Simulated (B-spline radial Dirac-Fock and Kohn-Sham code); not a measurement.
**Atomic livermorium: differential elastic cross section for electrons at 505 eV**

These are calculated numbers from a radial finite-basis atomic code; the model is relativistic (Dirac) partial waves in the static field of the Dirac-Fock atom with Furness-McCarthy exchange, without polarisation or absorption potentials.

```
θ (°)  dσ/dΩ (a₀²/sr)  Sherman function
    0             216             0.000
  0.5             215             0.000
    1             212             0.000
    2             199             0.000
    4             156             0.000
    8            69.4            -0.001
   12            24.5            -0.008
   16            7.56            -0.036
   24            1.34            -0.059
   32            2.22             0.100
   45           0.716             0.299
   60           0.383            -0.331
   75           0.742            -0.105
   90          0.0148            -0.117
  105           0.291            -0.143
  120          0.0391            -0.712
  135           0.271             0.054
  150          0.0720             0.185
  165           0.486            -0.024
  180            1.50             0.000
```

The total elastic cross section is 18.5 a₀², the first transport cross section 3.64 a₀² and the second, weighted with (3/2) sin²θ, 5.02 a₀². The mean deflection is ⟨1 − cos θ⟩ = 0.197, and 6.4 % of the collisions scatter beyond 90°.

On this grid of angles the cross section has minima near 24°, 60°, 90°, 120°, 150°, from interference among the few low partial waves with large phase shifts.

Phase shifts modulo π (rad) for κ = −1 to −5: -0.708, -0.333, 0.346, 0.808, 1.078.
